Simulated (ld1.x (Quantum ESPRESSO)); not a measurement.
## Ge: TM pseudisation with LDA (PZ), fully relativistic reference atom.

ld1.x (Quantum ESPRESSO) 7.5 input, shortened:

```
&input
   title='Ge', zed=32., rel=2, dft='PZ', iswitch=3,
   config='[Ar] 3d10 4s1.5 4p2.5', rel_dist='average'
 /
 &inputp
   pseudotype=2, tm=.true., lloc=2,
   nlcc=.false.
 /
3
3S  1  0   2.00   0.00  1.00  1.00  0.0
3P  2  1   6.00   0.00  0.60  0.60  0.0
3D  3  2  10.00   0.00  0.65  0.65  0.0
 &test
   configts(1)='3s2 3p6 3d10 4s1.5 4p2.5'
 /
```

Open shells are filled in proportion to 2j + 1 (rel_dist='average').

Occupied shells without a wave of their own: 4p, 4s. They enter only through the test configuration that unscreens the potential.

All-electron outer shells of the reference configuration (LDA (PZ), scalar-relativistic, ld1.x):

| shell | level (eV) | outermost node (bohr) | outermost maximum (bohr) |
| --- | --- | --- | --- |
| 2s | -1370.33 | 0.06 | 0.18 |
| 2p | -1198.94 | – | 0.14 |
| 3s | -168.64 | 0.26 | 0.54 |
| 3p | -116.28 | 0.23 | 0.54 |
| 3d | -30.43 | – | 0.50 |
| 4s | -12.45 | 0.77 | 1.73 |
| 4p | -4.40 | 0.82 | 2.16 |

(1) Does the generator finish with these settings?

## Answers

(1) No. ld1.x (Quantum ESPRESSO) 7.5 stopped with "run_pseudo: Errors in PS-KS equation": the pseudo-atom solver did not find the valence states with the expected number of nodes, which is the usual sign of a ghost state. Before that it printed "Warning: n=2, l=0 expected 1 nodes, found 2".

Timing: the calculation behind this lasted 3.7 s of wall time on one thread (processor not recorded).
